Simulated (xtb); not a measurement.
xtb input (GFN1-xTB):

```bash
xtb mol.xyz --gfn 1 --sp --chrg -1 --uhf 0
```
mol.xyz:
```
3

C     -1.07726718     0.31070560    -0.28901821
S      0.51175678    -0.09098563     0.09072573
H     -1.72450539    -0.40846356     0.28249763
```

End of the output:

```
         :::::::::::::::::::::::::::::::::::::::::::::::::::::
         ::                     SUMMARY                     ::
         :::::::::::::::::::::::::::::::::::::::::::::::::::::
         :: total energy              -6.399449776655 Eh    ::
         :: gradient norm              0.018373752162 Eh/a0 ::
         :: HOMO-LUMO gap              1.301952750038 eV    ::
         ::.................................................::
         :: SCC energy                -6.430253066824 Eh    ::
         :: -> electrostatic           0.169160027159 Eh    ::
         :: repulsion energy           0.031287718345 Eh    ::
         :: dispersion energy         -0.000484428176 Eh    ::
         :: halogen bond corr.         0.000000000000 Eh    ::
         :: add. restraining           0.000000000000 Eh    ::
         :: total charge              -1.000000000000 e     ::
         :::::::::::::::::::::::::::::::::::::::::::::::::::::

           -------------------------------------------------
          |                Property Printout                |
           -------------------------------------------------

    * Orbital Energies and Occupations

         #    Occupation            Energy/Eh            Energy/eV
      -------------------------------------------------------------
         1        2.0000           -0.5095564             -13.8657
         2        2.0000           -0.2729344              -7.4269
         3        2.0000           -0.1856814              -5.0526
         4        2.0000           -0.1270336              -3.4568
         5        2.0000           -0.1157713              -3.1503
         6        2.0000           -0.0397900              -1.0827 (HOMO)
         7                          0.0080559               0.2192 (LUMO)
         8                          0.1843170               5.0155
         9                          0.2307319               6.2785
        10                          0.3156851               8.5902
        11                          0.3173910               8.6366
        12                          0.3302584               8.9868
        13                          0.3517943               9.5728
        14                          0.5655178              15.3885
        15                          0.7206534              19.6100
      -------------------------------------------------------------
                  HL-Gap            0.0478459 Eh            1.3020 eV
             Fermi-level           -0.0158671 Eh           -0.4318 eV

  Mulliken/CM5 charges         n(s)   n(p)   n(d)
     1C    -0.38982 -0.41825   1.414  2.975  0.000
     2S    -0.49720 -0.51932   1.938  4.542  0.018
     3H    -0.11298 -0.06244   1.113  0.000  0.000
Note: The following floating-point exceptions are signalling: IEEE_DENORMAL
normal termination of xtb

Wiberg/Mayer (AO) data.
largest (>0.10) Wiberg bond orders for each atom

 ---------------------------------------------------------------------------
     #   Z sym  total        # sym  WBO       # sym  WBO       # sym  WBO
 ---------------------------------------------------------------------------
     1   6 C    2.943 --     2 S    1.895     3 H    1.048
     2  16 S    1.925 --     1 C    1.895
     3   1 H    1.078 --     1 C    1.048
 ---------------------------------------------------------------------------

Topologies differ in total number of bonds
Writing topology from bond orders to xtbtopo.mol

 dipole moment from electron density (au)
     X       Y       Z
   0.6877  -0.5681   0.4887  total (Debye):    2.585

           -------------------------------------------------
          | TOTAL ENERGY               -6.399449776655 Eh   |
          | GRADIENT NORM               0.018373752162 Eh/α |
          | HOMO-LUMO GAP               1.301952750038 eV   |
           -------------------------------------------------

------------------------------------------------------------------------
------------------------------------------------------------------------
 total:
 SCF:
```
